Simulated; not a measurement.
Several starts with the same atoms were relaxed. Se2Zn2. Multiplicity 1 throughout.

A. rhombus, atoms in the order Zn-Se-Zn-Se
B. planar ring, atoms in the order Zn-Se-Zn-Se
C. zigzag chain, atoms in the order Zn-Se-Zn-Se
D. linear chain, atoms in the order Zn-Se-Zn-Se
E. tetrahedron, atoms in the order Zn-Se-Zn-Se
F. butterfly, atoms in the order Zn-Se-Zn-Se
G. centred triangle, atoms in the order Zn-Se-Zn-Se

Question: Pick the start whose final structure lies lowest (PBE-D3(BJ)/def2-TZVP, restricted).

Answer: A and B and F (all reach the same final structure: planar, 5 bonds (2 Se with 2 neighbours, 2 Zn with 3 neighbours); D2h).

|  | first stationary point | final structure | point group | ΔE (kcal/mol) |
|---|---|---|---|---|
| A | minimum | network as at the start; planar, 5 bonds (2 Se with 2 neighbours, 2 Zn with 3 neighbours) | D2h | 0.0 |
| B | minimum | planar, 5 bonds (2 Se with 2 neighbours, 2 Zn with 3 neighbours) | D2h | 0.0 |
| C | minimum | network as at the start; planar, 3 bonds (1 Se with 1 neighbour, 1 Se with 2 neighbours, 1 Zn with 1 neighbour, 1 Zn with 2 neighbours) | Cs | 37.1 |
| D | minimum | network as at the start; planar, 3 bonds (1 Se with 1 neighbour, 1 Se with 2 neighbours, 1 Zn with 1 neighbour, 1 Zn with 2 neighbours) | Cs | 37.1 |
| E | first-order saddle (C2v; mode on Zn/Se) | planar, 4 bonds (2 Se with 2 neighbours, 2 Zn with 2 neighbours) | C2v | 24.6 |
| F | minimum | network as at the start; planar, 5 bonds (2 Se with 2 neighbours, 2 Zn with 3 neighbours) | D2h | 0.0 |
| G | minimum | planar, 4 bonds (2 Se with 2 neighbours, 1 Zn with 1 neighbour, 1 Zn with 3 neighbours) | C2v | 42.5 |

A symmetric start tends to keep its symmetry and may stop on a saddle point; such points were followed down their imaginary modes. ΔE is the electronic energy of the final structure above the lowest one found. Bonds are judged by distance (1.2 times the sum of covalent radii, 1.32 for bridging hydrogen, 1.5 where pieces are held stiffly; atoms across a flat four-ring of two O, N, S or halogen bridges, and doubly bridged s-block atoms, are not joined). These are local relaxations, not a global search.
The multiplicity was held at 1; other spin states were not compared, and one may lie lower.
D: The run left the line of its start without a push: numerical noise or an electronic solution of lower symmetry bent it.
